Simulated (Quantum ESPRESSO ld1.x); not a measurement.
The numbers below are computed, except where a source is named.
Problem. The table gives one normalised radial function P(r) = r R(r) of Pa in [Rn] 5f2 6d1 7s2 (r in bohr). Level of theory: scalar-relativistic Kohn-Sham, relativistic LDA (MacDonald-Vosko exchange, VWN5 correlation), spin-unpolarised, spherical densities, point nucleus (ld1.x of Quantum ESPRESSO 7.5).

| r | P |
|---|---|
| 0.0005515 | 0.0000 |
| 0.0006524 | 0.0000 |
| 0.0007717 | 0.0000 |
| 0.0009056 | 0.0000 |
| 0.001071 | 0.0000 |
| 0.001267 | 0.0000 |
| 0.001499 | 0.0000 |
| 0.001773 | 0.0000 |
| 0.002081 | 0.0000 |
| 0.002462 | 0.0000 |
| 0.002912 | 0.0000 |
| 0.003445 | 0.0000 |
| 0.004075 | 0.0000 |
| 0.004821 | 0.0000 |
| 0.005657 | 0.0000 |
| 0.006692 | 0.0000 |
| 0.007916 | 0.0000 |
| 0.009364 | 0.0001 |
| 0.01108 | 0.0001 |
| 0.013 | 0.0003 |
| 0.01538 | 0.0005 |
| 0.01819 | 0.0008 |
| 0.02152 | 0.0015 |
| 0.02545 | 0.0027 |
| 0.02987 | 0.0046 |
| 0.03534 | 0.0079 |
| 0.0418 | 0.0134 |
| 0.04945 | 0.0223 |
| 0.05849 | 0.0361 |
| 0.06864 | 0.0557 |
| 0.0812 | 0.0852 |
| 0.09605 | 0.1255 |
| 0.1136 | 0.1775 |
| 0.1344 | 0.2389 |
| 0.159 | 0.3041 |
| 0.1866 | 0.3595 |
| 0.2207 | 0.3962 |
| 0.2611 | 0.3937 |
| 0.3089 | 0.3373 |
| 0.3654 | 0.2199 |
| 0.4288 | 0.0553 |
| 0.5072 | -0.1566 |
| 0.6 | -0.3811 |
| 0.7097 | -0.5848 |
| 0.8396 | -0.7377 |
| 0.9853 | -0.8193 |
| 1.165 | -0.8346 |
| 1.379 | -0.7876 |
| 1.631 | -0.6962 |
| 1.929 | -0.5808 |
| 2.264 | -0.4654 |
| 2.678 | -0.3522 |
| 3.168 | -0.2553 |
| 3.748 | -0.1776 |
| 4.433 | -0.1183 |
| 5.244 | -0.0749 |
| 6.154 | -0.0457 |
| 7.28 | -0.0251 |
| 8.612 | -0.0126 |
| 10.19 | -0.0056 |
| 12.05 | -0.0022 |
| 14.14 | -0.0008 |
| 16.73 | -0.0002 |
| 19.79 | 0.0000 |

Which n and l does it have? It may be an empty orbital.

Solution. n = 5, l = 3: the number of nodes gives n - l - 1 = 1, the rise at small r (about r^(l+1), flatter next to the nucleus through relativity) gives l, and the extent must fit the shell. The curve is that of 5f. 5f: eigenvalue -2.632 eV, 1 radial node at r = 0.449 bohr, <r> = 1.60 bohr, 90 % of the charge inside 2.67 bohr.

Run time: the calculation behind this took 1 s (wall time) on one thread (processor not recorded).
